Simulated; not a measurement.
Consider the redistribution: `[OH][Zr]([OH])([OH])[Cl]` + `[F][Ge]([F])([F])[c]1ccccc1` → `[OH][Zr]([OH])([Cl])[c]1ccccc1` + `[OH][Ge]([F])([F])[F]`.

Gas-phase electronic energies from the program, PBE0-D4/def2-TZVP geometries. CCSD(T)/CBS is the MP2 limit (def2-TZVPP, def2-QZVPP) plus CCSD(T) − MP2 in def2-TZVPP, frozen cores. Functionals use def2-TZVPP. def2 core potentials past Kr. For Ge, Zr outer-core shells are correlated without core-valence functions, which leaves a few kJ/mol of doubt a bond. Scalar relativity is left out up to krypton. One conformer a species, not always the lowest.

```tsv
level	ΔE (kJ/mol)
r2SCANh-D4	137.3
BHLYP	143.5
```

Task: What does CCSD(T)/CBS give? (An estimate is asked.)

Result: Computed: +137.3 kJ/mol. The listed levels differ from it by 0.0, 6.2 kJ/mol.

Largest T1 diagnostic among the species: 0.016.

Leaving LDA and LC-ωPBE aside and taking each functional with its dispersion term where it has one, the values, not all of them listed here, spread over 13.9 kJ/mol, from PBE-QIDH to CAM-B3LYP-D4. LDA lies +7.1 kJ/mol from PBE without D4. In def2-TZVPP, CCSD(T) changes the Hartree–Fock value by −7.7 kJ/mol (the triples alone add −2.7 kJ/mol) and MP2 changes it by −8.3 kJ/mol. At CCSD(T), def2-SVP lies −3.0 kJ/mol from the extrapolated value and def2-TZVPP −8.0 kJ/mol.

CCSD(T)/CBS has its own doubt, a few kJ/mol and more with outer-core shells, so smaller differences from it don't rank the levels.

Wall times of runs on species here (6 to 17 atoms): LC-wPBE/def2-TZVPP single point (4 runs), 1.5 to 11 s each on 4 threads, plus one NVIDIA H100 GPU for 2 of the runs; PBE0-D4/def2-TZVP vibrational analysis (3 runs), 59 s to 4.5 min each on 4 threads, plus one NVIDIA H100 GPU for one of the runs. They ran on various AMD EPYC and Arm Neoverse processors (where recorded). Some hosts and some GPUs were shared, so the times are rough. The program was a development build.
